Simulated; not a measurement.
Problem. Species: Es I. Configuration: [Rn] 5f11 7s2. Method: Dirac Kohn-Sham, PBE, spin-unpolarised, spherical densities, finite nucleus; open shells fill j = l - 1/2 first; Fermi nuclear charge, rms radius 5.85 fm (estimated from 0.836 A^(1/3) + 0.57 fm); computed with a radial shooting solver on a logarithmic mesh with Libxc functionals. Some entries of the table are withheld. Estimate them.

orbital,occ.,eigenvalue (hartree),r(max) (bohr)
1s1/2,2,(1),0.007067
2s1/2,2,-978.7055,0.04325
2p1/2,2,-947.5833,0.03013
2p3/2,4,-743.6626,0.04002
3s1/2,2,-252.6699,0.1226
3p1/2,2,-238.1222,0.1129
3p3/2,4,-190.2402,0.1323
3d3/2,4,-167.2607,0.1011
3d5/2,6,-157.9882,0.1062
4s1/2,2,-66.98538,0.2720
4p1/2,2,-60.21250,0.2671
4p3/2,4,-47.27476,0.3039
4d3/2,4,-36.54907,0.2906
4d5/2,6,-34.23890,0.3008
4f5/2,6,-20.10672,(2)
4f7/2,8,-19.46927,(3)
5s1/2,2,-15.28068,0.5545
5p1/2,2,-12.49601,0.5660
5p3/2,4,-9.17917,0.6397
5d3/2,4,-5.09556,0.6785
5d5/2,6,-4.60384,0.7017
6s1/2,2,-2.11256,1.167
6p1/2,2,-1.29140,1.265
6p3/2,4,-0.78824,1.485
5f5/2,6,-0.19408,0.8401
7s1/2,2,-0.14746,3.252
5f7/2,5,-0.12892,0.8583
7p1/2,0,-0.04793,4.345
6d3/2,0,-0.03319,2.288
6d5/2,0,-0.01925,2.569

Solution. 
(1) 1s1/2 eigenvalue (hartree): -5092.961
(2) 4f5/2 r(max) (bohr): 0.2516
(3) 4f7/2 r(max) (bohr): 0.2559

Timing: the run behind this needed 0.24 s of wall time on one thread of Intel Xeon Platinum 8375C. The host was shared with other jobs.
